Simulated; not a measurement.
`C[S+](C)[Ru-5]([C]#[O+])([C]#[O+])([C]#[O+])[C]#[O+]`, 18 atoms. Total charge 0; spin multiplicity 1. Correlated methods include outer-core shells of Ru, which these sets cover unevenly. Ru takes the def2 core potential. All runs use 4 threads of an AMD EPYC 7R13 on a shared host and a share of an NVIDIA H100 80 GB. Correlated methods freeze the cores.

**Question.** Give the basis size and wall time and peak host memory of each of these runs. RKS PBE0-D4/def2-SVP energy; RKS PBE-QIDH (frozen core)/def2-TZVPP energy; RKS r2SCAN0-D4/def2-TZVPP energy; RKS ωB97M-V/def2-QZVPP energy; RKS PBE0-D4/def2-TZVP relaxation (17 steps); direct RPA on PBE orbitals/def2-TZVPP energy; RKS r2SCANh-D4/def2-TZVPP energy; RHF-MP2/def2-QZVPP energy; RKS ωB97M-V/def2-SVP energy; RKS PBE0-D4/def2-QZVPP energy; RHF-CCSD(T)/def2-SVP energy; RKS PBE-D4/def2-TZVPP energy and forces. (Estimate.)

**Answer.** Computed: Other jobs shared the machine, so times are rough.

```csv
level,job,functions,wall time,peak host memory (GiB)
RKS PBE-D4/def2-TZVPP,energy and forces,492,5.5 s,1.1
RKS r2SCAN0-D4/def2-TZVPP,energy,492,8 s,1.1
RKS r2SCANh-D4/def2-TZVPP,energy,492,11 s,1.1
direct RPA on PBE orbitals/def2-TZVPP,energy,492,12 s,2.7
RKS PBE0-D4/def2-QZVPP,energy,908,15 s,1.5
RKS ωB97M-V/def2-SVP,energy,219,17 s,1
RKS ωB97M-V/def2-QZVPP,energy,908,17 s,1.6
RHF-CCSD(T)/def2-SVP,energy,219,20 s,0.84
RKS PBE-QIDH (frozen core)/def2-TZVPP,energy,492,25 s,2.7
RHF-MP2/def2-QZVPP,energy,908,34 s,1.6
RKS PBE0-D4/def2-SVP,energy,219,41 s,0.86
RKS PBE0-D4/def2-TZVP,relaxation (17 steps),423,73 s,1.1
```
